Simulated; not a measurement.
Values are calculated unless marked as measured or tabulated.
Species: Ne3+. Configuration: [He] 2s2 2p1 3s2 (not the ground configuration). Level of theory: non-relativistic Kohn-Sham, SOGGA, spin-unpolarised, spherical densities, point nucleus (a radial shooting solver on a logarithmic mesh with Libxc functionals).

Local quantities along the radius. ELF = 1/(1 + alpha^2) is the electron localisation function; alpha = (tau - tau_W)/tau_unif compares the Pauli kinetic energy density with that of the uniform gas.

```
   r/bohr * ELF (the largest magnitude, 1, reaches the edge; | marks zero)
 0.007075 |                                                      *
 0.008923 |                                                      *
  0.01125 |                                                      *
  0.01408 |                                                      *
  0.01775 |                                                      *
  0.02239 |                                                      *
  0.02824 |                                                      *
  0.03533 |                                                      *
  0.04455 |                                                      *
  0.05618 |                                                      *
  0.07085 |                                                      *
  0.08936 |                                                      *
   0.1118 |                                                      *
    0.141 |                                                     *
   0.1778 |                                                *
   0.2242 |                     *
   0.2805 |    *
   0.3538 |    *
   0.4461 |                       *
   0.5626 |                                             *
   0.7039 |                                               *
   0.8877 |                            *
    1.119 |   *
    1.412 |   *
    1.766 |                                    *
    2.228 |                                                     *
    2.809 |                                                      *
    3.543 |                                                      *
    4.432 |                                                      *
    5.589 |                                                      *
```

On this mesh the ELF has minima near r = 0.32, 1.3 bohr, which separate the shells, and maxima near 0.63 (0.88).

Self-consistent cycle (total energy in hartree, residual of the potential): 1: -118.922879, 1e+00; 2: -118.957957, 8e-01; 3: -118.983800, 2e-02; 4: -118.983856, 1e-03; 5: -118.983856, 4e-04; 6: -118.983856, 2e-05; 7: -118.983856, 7e-07; 8: -118.983856, 3e-07; 9: -118.983856, 2e-07; 10: -118.983856, 8e-08; 11: -118.983856, 3e-09; 12: -118.983856, 2e-09.

Timing: the run behind this took 0.07 s of wall time on one thread of Arm Neoverse N1. The host was shared with other jobs, which can slow a run.
